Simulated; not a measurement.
Reactions of C9H14 (`CC(C)(C)C1C=CC=C1`).

Gas-phase electronic energies from the program, PBE0-D4/def2-TZVP geometries. CBS: MP2 limit from def2 TZ/QZ plus the TZ coupled-cluster correction, frozen cores. This one scheme is used for every species, atoms too. For atomizations the MP2-based limit and the directly extrapolated one differ by several kJ/mol either way, and by 10 to 25 for some Ge, Se and Sn compounds, so smaller differences from it don't rank the levels. Open shells (•) are unrestricted, without spin–orbit coupling. Spin–orbit coupling would lower the free atoms: a little for C. Bonds to Ga are less sure, by a few kJ/mol each and by 10 to 20 or more in all where they break to atoms, as the def2 sets lack core-valence functions. Scalar relativity is left out up to krypton. One conformer a species, not always the lowest.

Question: Order these by ΔE at CCSD(T)/CBS, lowest first. (Estimate.)
A. `CC(C)(C)C1C=CC=C1` → 9 C• + 14 H•
B. `CC(C)(C)C1C=CC=C1` → `C1=CCC=C1` + `C=C(C)C`
C. `CC(C)(C)C1C=CC=C1` + `[OH][Ga]([F])[Cl]` → `CC(C)(C)[O][Ga]([F])[Cl]` + `C1=CCC=C1`
D. `CC(C)(C)C1C=CC=C1` + `C[SiH](C)C` → `C[Si](C)(C)C1C=CC=C1` + `CC(C)C`

Answer: D (-52.4 kJ/mol), C (+25.1 kJ/mol), B (+99.0 kJ/mol), A (+9870.6 kJ/mol).

Largest T1 diagnostic: 0.014, for `[OH][Ga]([F])[Cl]`.

Wall times of runs on species here (5 to 23 atoms): PBE0-D4/def2-TZVP relaxation (8 runs), 7 to 41 s each on 2 to 4 threads, plus one NVIDIA H100 GPU for 3 of the runs; PBE0-D4/def2-TZVP vibrational analysis (5 runs), 83 s to 4.1 min each on 2 to 4 threads. They ran on various AMD EPYC, Arm Neoverse and Intel Xeon processors (where recorded). Some hosts and some GPUs were shared with other jobs. The program was a development build.
